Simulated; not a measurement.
Input file:

```yaml
crystal:
  periodic: [false, false, false]
  atoms:
    - { symbol: B, position_ang: [0.043256, -0.15855, 0.165246] }
    - { symbol: O, position_ang: [-0.090607, -0.640562, 1.444446] }
    - { symbol: H, position_ang: [-0.998269, -0.580211, 1.771043] }
    - { symbol: Cl, position_ang: [1.612586, -0.31439, -0.612796] }
    - { symbol: Cl, position_ang: [-1.389824, 0.314193, -0.768682] }
    - { symbol: P, position_ang: [0.605715, 2.77541, 1.109328] }
    - { symbol: H, position_ang: [1.931575, 2.25957, 1.204437] }
    - { symbol: H, position_ang: [0.473506, 2.464038, -0.271109] }
    - { symbol: H, position_ang: [0.018262, 1.569201, 1.571387] }
basis:
  gaussian: { orbitals: def2-SVP }
hamiltonian:
  xc: b3lyp
  dispersion: d4
relax:
  f_tol: 0.03
  max_steps: 50
output:
  orbitals: {}
```

Command:

```bash
$ dft run input.yaml --threads 2 --pin off --max-ram 3072MiB --backend cpu --events-out ev --progress --plain --runs-dir out
```

Hardware: 2 threads of Intel(R) Xeon(R) 6975P-C (Granite Rapids) (shared host).

Problem. Roughly how long does this run take, and how much memory?

Solution. 29 s, with a peak of 0.24 GiB, for 18 ionic steps.
